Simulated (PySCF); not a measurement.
From a computed spectrum to the compound

A species of 7 atoms with charge 0 has these harmonic modes (PBE0, small Gaussian bases with core potentials, PySCF 2.14.0):

| cm⁻¹ | km/mol | symmetry |
| --- | --- | --- |
| 70 | 0.0 | a2 |
| 102 | 7.0 | b1 |
| 270 | 36.0 | a1 |
| 309 | 18.8 | b2 |
| 343 | 17.1 | a1 |
| 501 | 46.5 | b1 |
| 526 | 35.2 | a1 |
| 559 | 1.7 | b2 |
| 798 | 84.5 | b2 |
| 858 | 0.0 | a2 |
| 887 | 61.9 | a1 |
| 1186 | 77.5 | b2 |
| 1336 | 461.8 | a1 |
| 1868 | 100.6 | b2 |
| 1888 | 878.8 | a1 |

Which species is it, and in which structure?

Eu(ox) (singlet in the valence; each metal's 4f electrons, 7 of them, lie in its core potential, out of spins and levels):
```xyz
7

Eu    0.0000    0.0000   -1.0647
O     1.3081    0.0000    0.7030
O    -1.3081    0.0000    0.7030
C     0.7911    0.0000    1.9173
C    -0.7911    0.0000    1.9173
O     1.4062    0.0000    2.9482
O    -1.4062    0.0000    2.9482
```
Ideal gas at 298.15 K and 1 bar: S = 370.1 J/(mol K), Cp = 94.2 J/(mol K), H − H(0 K) = 19.4 kJ/mol (rigid rotor, harmonic modes, spin degeneracy alone, that of the 4f electrons in the core included). An lcecp potential fixes the number of 4f electrons, so in runs with it no electron can move into or out of that shell.
 Other answers can fit too; this one was computed.

Timing: the PySCF run behind this (7 atoms in its input) needed 84 s (wall time) on 2 threads of Arm Neoverse V1. The host was shared with other jobs, which can slow a run.
